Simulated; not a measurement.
Correlation energies from several functionals, in hartree. Species: Fr+ [Rn]; No [Rn] 5f14 7s2; Cd [Kr] 4d10 5s2; S+ [Ne] 3s2 3p3. All-electron calculation, non-relativistic Kohn-Sham, exchange-only LDA, spin-polarised, spherical densities, point nucleus. Program: a radial shooting solver on a logarithmic mesh with Libxc functionals. Every spin shell is full or empty, so the densities are truly spherical. Functionals are evaluated on that one density, not self-consistently.

functional,Fr+,No,Cd,S+
PW92,-9.0583,-10.970,-4.5479,-1.1552
VWN5,-9.0941,-11.012,-4.5677,-1.1612
PZ,-9.0690,-10.984,-4.5461,-1.1498
Wigner,-4.6563,-5.5265,-2.5592,-0.69785
PBE,-5.3579,-6.6105,-2.5306,-0.53938
PBEsol,-5.9913,-7.3586,-2.8675,-0.63401
LYP,-4.6945,-5.6494,-2.4236,-0.58816
PW91,-5.7450,-7.0680,-2.7338,-0.59443
OP (B88),-4.6077,-5.5637,-2.3486,-0.56251
TPSS,-5.3555,-6.6078,-2.5334,-0.54507
revTPSS,-5.4001,-6.6570,-2.5661,-0.55950
B95,-6.6666,-8.2676,-3.0745,-0.62809
Tao-Mo,-5.2396,-6.4918,-2.4436,-0.49310

Time and hardware: 4 timed runs behind this took 0.31 to 0.85 s of wall time each, on one thread (processor not recorded).
